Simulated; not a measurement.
A set of 12 reactions (redistribution), with CCSD(T)/CBS values in kJ/mol:

```tsv
reaction	ΔE
`C[SiH2]N(C)C` + `N=[CH][GeH2][SH]` → `CN(C)[SiH2]S` + `[CH3][GeH2][CH]=N`	-14.8
`[NH2][Y]([NH2])[NH2]` + `[F][Zn][CH2]Cl` → `[NH2][Y]([NH2])[Cl]` + `N[CH2][Zn][F]`	-122.3
`N[SiH](N)[GeH3]` + `C[SiH2]Cl` → `N[SiH](Cl)[GeH3]` + `C[SiH2]N`	3.3
`CCB(N)O` + `[Cl][In]([Cl])[SeH]` → `NB(O)[SeH]` + `C[CH2][In]([Cl])[Cl]`	66.5
`[F][Ge]([F])([Cl])[SeH]` + `F[SiH](F)S` → `[F][GeH]([F])[SeH]` + `F[Si](F)(S)Cl`	-27.9
`[OH][AlH][CH2]F` + `CBNC` → `C[NH][AlH][OH]` + `CBCF`	34.3
`[F][SnH]([SiH3])[Cl]` + `Cl[SiH]1O[SiH2]1` → `[F][SnH]([Cl])[Cl]` + `[SiH3][SiH]1O[SiH2]1`	47.3
`FCN[SiH3]` + `[SiH3][BH][GaH2]` → `FCN[SiH2][SiH3]` + `[BH2][GaH2]`	-2.1
`C[Si](N)(N)[SiH3]` + `[OH][Sc]([F])[Cl]` → `N[Si](N)(O)[SiH3]` + `[CH3][Sc]([F])[Cl]`	80.5
`[OH][Sc]([OH])[F]` + `[SiH3]O[SiH](Cl)O[SiH3]` → `[OH][Sc]([OH])[O][SiH3]` + `F[SiH](Cl)O[SiH3]`	2.7
`N[SiH]([SiH3])[SeH]` + `FBS` → `N[SiH]([SiH3])S` + `FB[SeH]`	11.1
`[F][SnH]([SiH3])[Cl]` + `[SiH3]O[SiH2]Br` → `[F][SnH]([Cl])[Br]` + `[SiH3]O[SiH2][SiH3]`	46.9
```

Gas-phase electronic energies from the program, PBE0-D4/def2-TZVP geometries. CCSD(T)/CBS adds triple-zeta CCSD(T) − MP2 to the extrapolated MP2 energy (def2 sets, frozen cores). This one scheme is used for every species. DFT in def2-TZVPP. B3LYP here is the variant with VWN-RPA as its local correlation; programs differ in this. def2 core potentials past Kr. For Br, Ga, Ge, In, Sc, Se, Sn, Y outer-core shells are correlated without core-valence functions, which leaves a few kJ/mol of doubt a bond. Scalar relativity is left out up to krypton. Each species was taken in one conformer, which may not be the lowest.

(1) Give the mean, mean absolute and largest difference (level minus CCSD(T)/CBS, kJ/mol) for: PBE-D4, r2SCAN-D4, PBE0-D4, B2PLYP, PBE, r2SCAN, B3LYP, HF/def2-TZVPP, MP2/def2-TZVPP, SCS-MP2/def2-TZVPP, HF/def2-QZVPP, MP2/def2-QZVPP, SCS-MP2/def2-QZVPP, MP2/CBS(def2). (Estimate.)

The largest T1 diagnostic in the set is 0.016, for `[OH][Sc]([OH])[F]` (customary mark 0.02).

CCSD(T)/CBS is a level of theory with its own doubt, and the functionals carry their triple-zeta basis error, so these figures describe this set and don't rank the functionals.

Answers

(1) The calculation gave: 
| level | mean | mean absolute | largest |
| --- | --- | --- | --- |
| PBE-D4 | 1.5 | 4.0 | 12.7 |
| r2SCAN-D4 | 0.4 | 2.3 | 9.2 |
| PBE0-D4 | 0.9 | 3.4 | 11.5 |
| B2PLYP | 1.7 | 2.3 | 4.7 |
| PBE | 1.4 | 3.2 | 8.3 |
| r2SCAN | 0.4 | 2.0 | 7.6 |
| B3LYP | 1.7 | 2.6 | 6.4 |
| HF/def2-TZVPP | -0.1 | 6.8 | -21.3 |
| MP2/def2-TZVPP | 1.5 | 3.1 | 7.6 |
| SCS-MP2/def2-TZVPP | 1.3 | 2.5 | 5.4 |
| HF/def2-QZVPP | -0.5 | 7.0 | -19.9 |
| MP2/def2-QZVPP | 1.1 | 2.3 | 6.8 |
| SCS-MP2/def2-QZVPP | 0.8 | 1.7 | 3.8 |
| MP2/CBS(def2) | 0.9 | 2.2 | 7.2 |

Wall times of runs on species here (5 to 16 atoms): PBE-D4/def2-TZVPP single point (47 runs), 0.7 to 8 s each on 2 to 4 threads, plus one NVIDIA H100 GPU for 4 of the runs; PBE0-D4/def2-TZVPP single point (47 runs), 0.65 to 12 s each on 2 to 4 threads, plus one NVIDIA H100 GPU for 4 of the runs; MP2/def2-QZVPP single point (44 runs), 2.6 to 37 s each on 2 to 4 threads, plus one NVIDIA H100 GPU for 6 of the runs; PBE0-D4/def2-TZVP relaxation (47 runs), 3.8 s to 3.1 min each on 2 to 4 threads, plus one NVIDIA H100 GPU for 6 of the runs; PBE0-D4/def2-TZVP vibrational analysis (37 runs), 15 s to 3.9 min each on 2 to 4 threads, plus one NVIDIA H100 GPU for 3 of the runs; CCSD(T)/def2-QZVPP single point, 3.1 min on 2 threads. They ran on various AMD EPYC, Arm Neoverse and Intel Xeon processors (where recorded). Some hosts and some GPUs were shared, so the times are rough. The program was a development build.
